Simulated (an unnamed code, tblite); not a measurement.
Adding an electron: dibenziodolium, `c1ccc2c(c1)[I+]c1ccccc1-2`. Total charge 1; singlet. Geometry: PBE-D4/def2-SVP. The unnamed code, gas phase; energy differences of separate SCF runs; the reduced species was run as a doublet alone.

Cartesian coordinates in Å:
```
C -0.3008 -3.0044 1.9084
C 0.5363 -1.9851 2.3930
C 0.6937 -0.7870 1.6878
C 0.0140 -0.5694 0.4675
C -0.8097 -1.6312 0.0361
C -0.9994 -2.8388 0.6990
I -1.7560 -1.1336 -1.8181
C -0.6569 0.6841 -1.5551
C -0.6970 1.7461 -2.4518
C 0.0863 2.8683 -2.1270
C 0.8569 2.8834 -0.9521
C 0.8631 1.7882 -0.0815
C 0.0934 0.6358 -0.3606
H -0.4200 -3.9434 2.4686
H 1.0762 -2.1289 3.3400
H 1.3531 -0.0002 2.0826
H -1.6549 -3.6334 0.3169
H -1.3006 1.7306 -3.3697
H 0.0861 3.7332 -2.8066
H 1.4642 3.7677 -0.7114
H 1.4722 1.8180 0.8338
```

In the def2 sets I takes a core potential; there is no spin–orbit coupling. The xTB rows come from tblite.

```json
{"level": "GFN2-xTB", "−HOMO (eV)": "15.00", "−LUMO (eV)": "12.39", "vertical EA (eV)": "9.91", "HOMO–LUMO gap (eV)": "2.60"}
{"level": "PBE0-D4/def2-SVP", "−HOMO (eV)": "10.76", "−LUMO (eV)": "6.86", "vertical EA (eV)": "5.34", "HOMO–LUMO gap (eV)": "3.90"}
```

Question: Estimate the rows for GFN1-xTB, PBE-D4/def2-SVP.

Answer: 
```json
{"level": "GFN1-xTB", "−HOMO (eV)": "15.72", "−LUMO (eV)": "13.12", "vertical EA (eV)": "10.44", "HOMO–LUMO gap (eV)": "2.60"}
{"level": "PBE-D4/def2-SVP", "−HOMO (eV)": "9.86", "−LUMO (eV)": "7.67", "vertical EA (eV)": "5.26", "HOMO–LUMO gap (eV)": "2.19"}
```

Relaxing the reduced species (PBE-D4/def2-SVP) changes its energy by -0.38 eV at PBE-D4/def2-SVP, so the adiabatic electron affinity to this nearest minimum is 5.64 eV. At PBE0-D4/def2-SVP it is 5.65 eV.   Raw xTB energy differences between charge states are shifted by several eV; the methods need an empirical correction for them.

Wall times with 21 atoms in the input: PBE-D4/def2-SVP single point in the unnamed code (3 runs), 7 to 13 s each on 4 threads; PBE0-D4/def2-SVP single point in the unnamed code (2 runs), 13 to 21 s each on 4 threads. They ran on Arm Neoverse V1. Each time covers all that its run computed. The hosts were shared, so the times are rough. The unnamed code was a development build.
